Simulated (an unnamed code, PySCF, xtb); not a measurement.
Dimer: H2O (SMILES O) (first 3 atoms) with CHF3 (SMILES FC(F)F); geometry from B3LYP-D3(BJ)/def2-TZVP.
(charge 0, multiplicity 1):
```xyz
8

O      0.2083    -0.0571     0.0333
H      0.3308     0.7735    -0.4386
H      0.6940    -0.7178    -0.4716
F      0.6161     1.1412     3.6673
C      0.2246    -0.0891     3.2898
F     -0.8986    -0.3928     3.9617
F      1.1799    -0.9607     3.6601
H      0.0644    -0.1280     2.2133
```

Monomers are frozen at their geometry in the pair; levels with a basis set take the counterpoise correction. Rows marked so take none.

Rows in STO-3G carry no dispersion term and start afresh at each structure.

Codes used: unnamed code; PySCF for STO-3G rows, the dispersion terms; xtb for the GFN methods.

One of these levels gives -3.13 kcal/mol for the interaction energy. Name it.
A. GFN2-xTB
B. HF/STO-3G (no counterpoise)
C. BLYP-D4/def2-TZVPPD
D. PBE-D3(BJ)/def2-TZVPPD

C, BLYP-D4/def2-TZVPPD. The others give -4.62 (GFN2-xTB), -2.70 (HF/STO-3G (no counterpoise)), -3.43 (PBE-D3(BJ)/def2-TZVPPD)
